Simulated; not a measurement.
Born–Oppenheimer molecular dynamics of CH7GaO (10 atoms, charge 0, multiplicity 1). It starts at the highest image of a converged band. Of that band: The profile has 2 maxima (images 2, 5) with wells between them (image 3): this band takes more than one step, which may be the mechanism or a detour left from its start path. A vibrational analysis at the climbing image gives one clearly imaginary mode, 1037i cm⁻¹: a first-order saddle point.

The calculation used an electronic-structure code, RKS r2SCAN-D4/def2-SVP.

- ensemble: NVE (velocity Verlet)
- time step: 0.5 fs
- steps asked: 200
- starting velocities drawn for: 100 K
- seed: 10119

First frame:

```xyz
10
Properties=species:S:1:pos:R:3
Ga 0.098 -1.495 0.246
H 1.290 -1.013 -1.074
H -1.282 -1.709 -0.439
H 0.880 -2.355 1.272
H 1.123 -0.199 -0.565
O 0.499 0.408 0.464
C -0.453 1.382 0.097
H -1.322 1.360 0.780
H 0.002 2.385 0.154
H -0.833 1.234 -0.935
```

How far do the bonds stretch over the last three quarters of this one trajectory? (Pairs bonded in most of those frames.)


```tsv
bond	mean (Å)	spread (Å)	shortest	longest
Ga1–H2	1.587	0.052	1.51	1.75
Ga1–H3	1.582	0.032	1.52	1.64
Ga1–H4	1.582	0.016	1.55	1.61
H5–O6	0.979	0.029	0.94	1.08
O6–C7	1.435	0.023	1.40	1.48
C7–H8	1.101	0.006	1.09	1.11
C7–H9	1.103	0.015	1.08	1.13
C7–H10	1.100	0.012	1.08	1.12
```

Mean temperature of the second half: 457 K. The conserved energy stayed within 0.094 meV per atom of its start (net change 0.056 meV per atom), so the integration is sound. The system heated up, since it started high on the potential surface and ran downhill. A run of 0.1 ps of so small a system gives no equilibrium averages. The orbitals stay closed-shell, which can raise the energy where a bond breaks towards radicals; this wasn't checked here.

Run time: 7.8 min on 2 threads of Arm Neoverse V2, with other jobs on the host, peak memory 0.15 GiB.
